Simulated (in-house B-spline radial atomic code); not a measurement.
A calculation on Rf II (Rf+): its settings, and results tabulated from the run. Method: Dirac-Kohn-Sham BP86, spherical fractional occupations, Fermi nucleus of rms radius 5.95324 fm. Calculated with an all-electron radial atomic-structure program (B-spline basis).

Command:
```bash
python run_scf.py task.json out
```
Settings (nuclear radius in fm, mass in u):
```
Z                104
configuration    [Rn] 5f14 6d1 7s2
hamiltonian      dirac
method           b88,p86
spin_polarised   False
nucleus          fermi
rms_radius       5.95324
atomic_mass      267.12179
speed_of_light   137.035999084
```

Output (hartree, bohr):
```
 radial grid: 80 intervals, B-splines of order 8, outer radius 60 bohr

 iter        energy (Eh)    residual
    1      -38711.855287    2.61e+00
    2      -38713.591247    3.56e-01
    3      -38715.832037    1.17e-01
    4      -38716.184645    4.61e-02
    5      -38716.105660    6.08e-02
    6      -38716.217573    1.94e-02
    7      -38716.229755    2.21e-03
    8      -38716.229927    1.00e-04
    9      -38716.229927    9.90e-06
   10      -38716.229927    4.69e-07

 total energy                    -38716.22993
 kinetic                           51359.8854
 electron-nucleus                -103587.8878
 Hartree                           14120.7197
 exchange-correlation               -608.9473

 first-order corrections (not in the total)
   Gaunt                            66.4871
   retardation                      -6.8762
   frequency dependence             -1.7985
   self-energy                      59.3888
   Uehling                         -18.2917
   Wichmann-Kroll                    1.0984
   recoil                            0.0416

 orbital      occ     eigenvalue          <r>       <r^2>       <1/r>       r_max    small
 1s1/2      2.000     -5774.9245    0.0112471  0.00018141     155.795    0.006358  1.71e-01
 2s1/2      2.000     -1133.1973    0.0462508  0.00261241     40.6854     0.03977  4.13e-02
 2p1/2      2.000     -1099.8414    0.0366155  0.00173532     40.8754     0.02712  4.17e-02
 2p3/2      4.000      -835.4759    0.0486292  0.00288723     26.3131     0.03776  3.32e-02
 3s1/2      2.000      -297.0497     0.121397   0.0170488     14.5287      0.1133  1.44e-02
 3p1/2      2.000      -281.2017     0.112989   0.0150598     14.4859      0.1039  1.44e-02
 3p3/2      4.000      -218.3797     0.134421   0.0210511     10.6106      0.1247  1.19e-02
 3d3/2      4.000      -193.4916     0.115051   0.0155449     10.5138     0.09487  1.18e-02
 3d5/2      6.000      -181.8229      0.12111   0.0170975     9.84817      0.1002  1.12e-02
 4s1/2      2.000       -81.1457     0.261241    0.077258      6.2227       0.251  5.49e-03
 4p1/2      2.000       -73.6206     0.257502   0.0757061      6.1256      0.2457  5.40e-03
 4p3/2      4.000       -56.2712     0.297668    0.100693     4.80263      0.2845  4.42e-03
 4d3/2      4.000       -44.4507     0.290345   0.0971023     4.63207      0.2708  4.20e-03
 4d5/2      6.000       -41.4490      0.30157    0.104522     4.39638      0.2813  3.98e-03
 5s1/2      2.000       -19.4351     0.525974    0.309642     2.84502      0.5065  1.96e-03
 5p1/2      2.000       -16.2350     0.539008    0.326651     2.73615      0.5145  1.86e-03
 5p3/2      4.000       -11.5854     0.622245    0.434876     2.22301      0.5905  1.47e-03
 4f5/2      6.000       -25.8806     0.282618   0.0925727     4.16805      0.2329  3.63e-03
 4f7/2      8.000       -25.0277     0.287928   0.0959295     4.07975      0.2374  3.54e-03
 5d3/2      4.000        -6.9111     0.673082    0.514529     2.00617      0.6197  1.24e-03
 5d5/2      6.000        -6.2322     0.700707    0.557623     1.90887      0.6428  1.16e-03
 6s1/2      2.000        -3.1269      1.14399     1.46253     1.19135       1.049  4.91e-04
 6p1/2      2.000        -2.1294      1.25892     1.78265     1.06852       1.126  4.03e-04
 6p3/2      4.000        -1.3753       1.5316     2.64554     0.84474       1.342  2.69e-04
 5f5/2      6.000        -1.0033     0.927896     1.03575     1.42791      0.7352  6.92e-04
 5f7/2      8.000        -0.8936     0.957719     1.10821     1.38411       0.751  6.57e-04
 6d3/2      0.400        -0.3769      2.34982     6.48455    0.545794       1.816  1.08e-04
 6d5/2      0.600        -0.3362      2.52239     7.47484    0.505874       1.943  9.23e-05
 7s1/2      2.000        -0.4650      3.02595     10.2578    0.415853       2.655  6.58e-05
```

Cost of the run: 2.3 s on 1 thread of Intel(R) Xeon(R) 6975P-C, on a shared host.

For the Dirac Hamiltonian the kinetic term is c α·p + (β - 1)c².
